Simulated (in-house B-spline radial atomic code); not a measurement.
**U35+: [Kr] 4d10 (4f5/2)6 (4f7/2)5**

Method: Dirac-Hartree-Fock, average of the jj configuration, Fermi nucleus of rms radius 5.8571 fm. Calculated with a B-spline radial code for spherical atoms.

Screening seen three ways: the hydrogenic charge with the same mean radius, Z_r = [3n² - l(l+1)]/(2<r>), the one with the same energy, Z_e = n√(-2ε), and Slater's rules. Values are occupation-weighted means over j. An effective charge above Z reflects the relativistic contraction of the inner shells.

```
shell  electrons   ε (eV)  <r> (bohr)     Z_r    Z_e  Slater
   1s          2  -117640     0.01366  109.83  92.99   91.70
   2s          2   -23118     0.05651  106.17  82.44   87.85
   2p          6   -19755      0.0526   95.05  76.21   87.85
   3s          2  -6775.8      0.1467   92.01  66.95   80.75
   3p          6  -5812.7        0.15   83.35  62.01   80.75
   3d         10  -4831.8      0.1378   76.17  56.53   70.85
   4s          2  -2566.4      0.3144   76.34  54.94   64.25
   4p          6  -2234.4      0.3329   69.10  51.26   64.25
   4d         10  -1857.1      0.3423   61.35  46.73   52.85
   4f         11  -1494.9      0.3273   55.00  41.93   42.50
```

The least bound orbital is 4f7/2 at -1486 eV, while the most diffuse is 4d5/2 (<r> = 0.3462 bohr against 0.3298 bohr): energy order and size order differ.

For the 1s electron the small component carries 12.7 % of the norm, the zero-frequency Breit interaction raises the level by 509.4 eV, self-energy by 350 eV, and vacuum polarisation lowers it by 87.2 eV.

Time and hardware: the run behind this took 1.8 s (wall time) on one thread (processor not recorded).
